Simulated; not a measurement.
`C[N](C)[GaH2]` + CH₃OH → `C[O][GaH2]` + dimethylamine  (ligand exchange at a Ga–N bond)

Calculated with an electronic-structure code (gas phase, PBE0-D4/def2-TZVP geometries, no zero-point term in ΔE). CCSD(T)/CBS adds triple-zeta CCSD(T) − MP2 to the extrapolated MP2 energy (def2 sets, frozen cores). This one scheme is used for every species. Functionals use def2-TZVPP. B3LYP here is the variant with VWN-RPA as its local correlation; programs differ in this. For Ga outer-core shells are correlated without core-valence functions, which leaves a few kJ/mol of doubt a bond. Scalar relativity is left out up to krypton.

`C[N](C)[GaH2]`:

Cartesian coordinates in Å:
```
C -0.781 0.934 0.693
N 0.017 0.010 -0.070
C 0.434 -1.135 0.697
Ga 0.454 0.263 -1.819
H -1.077 1.788 0.080
H -1.696 0.458 1.075
H -0.231 1.319 1.565
H -0.429 -1.701 1.079
H 1.037 -0.840 1.569
H 1.035 -1.812 0.087
H -0.092 1.568 -2.481
H 1.328 -0.852 -2.476
```

CH₃OH:

Cartesian coordinates in Å:
```
C 0.239 -0.132 -0.229
O -0.324 0.168 1.027
H 1.174 -0.660 -0.043
H 0.467 0.770 -0.811
H -0.406 -0.783 -0.832
H -1.149 0.637 0.888
```

`C[O][GaH2]`:

```xyz
8

C     1.007   -0.589    0.380
O     0.457    0.275   -0.577
Ga   -1.245    0.804   -0.574
H     1.403   -1.487   -0.109
H     0.281   -0.912    1.139
H     1.837   -0.096    0.897
H    -2.131    0.241    0.586
H    -1.609    1.764   -1.742
```

`CNC`:

```xyz
10

C    -0.140   -1.173    0.253
N    -0.696    0.140    0.025
C     0.317    1.161   -0.105
H    -0.939   -1.916    0.287
H     0.368   -1.191    1.222
H     0.595   -1.489   -0.508
H    -1.278    0.127   -0.802
H     0.849    1.269    0.845
H    -0.148    2.122   -0.333
H     1.072    0.949   -0.883
```

Task: Is it downhill or uphill in electronic energy at CCSD(T)/CBS, and by how much? (Best estimate.)

Result: the program gave: Downhill: ΔE = -0.07 eV.

Task: What do these levels give: revPBE-D4, BLYP-D4, B3LYP, SCS-MP2/def2-TZVPP, CCSD/def2-TZVPP, HF/def2-QZVPP? (Estimate.)

Result: The calculation gave: revPBE-D4 -0.09, BLYP-D4 -0.12, B3LYP -0.19, SCS-MP2/def2-TZVPP -0.12, CCSD/def2-TZVPP -0.11, HF/def2-QZVPP -0.29 eV.

Task: What do rigid-rotor, harmonic-oscillator terms from PBE0-D4/def2-TZVP frequencies (298.15 K, 1 bar) make of the CCSD(T)/CBS value? (Best estimate.)

Result: the program gave: ΔZPE = +0.01 eV, ΔH = -0.06 eV, ΔS = 13 J/(mol·K), ΔG = -0.10 eV.

Largest T1 diagnostic among the species: 0.015.

Leaving LDA and LC-ωPBE aside and taking each functional with its dispersion term where it has one, the values, not all of them listed here, spread over 0.08 eV, from B97M-V to revPBE-D4. LDA lies +0.09 eV from PBE without D4. The D4 term adds +0.06 eV with B3LYP and +0.03 eV with PBE0; it sums over pairs of atoms, weighted by their polarisabilities, and B3LYP, whose exchange is more repulsive, gets the larger term. At CCSD(T), def2-SVP lies −0.04 eV from the extrapolated value and def2-TZVPP −0.02 eV.

Wall-clock times of runs on species here (6 to 12 atoms): revPBE-D4/def2-TZVPP single point (4 runs), 1.1 to 3.3 s each; PBE-D4/def2-TZVPP single point (4 runs), 1.4 to 3.9 s each; LC-wPBE/def2-TZVPP single point (2 runs), 3 to 4.4 s each; PBE0-D4/def2-TZVP relaxation (4 runs), 6 to 65 s each; CCSD(T)/def2-TZVPP single point (4 runs), 6.5 s to 3.2 min each; PBE0-D4/def2-TZVP vibrational analysis (4 runs), 29 s to 2.8 min each. They ran on 2 to 4 threads of Arm Neoverse V1 (where recorded). Some hosts were shared, so the times are rough. The program was a development build.
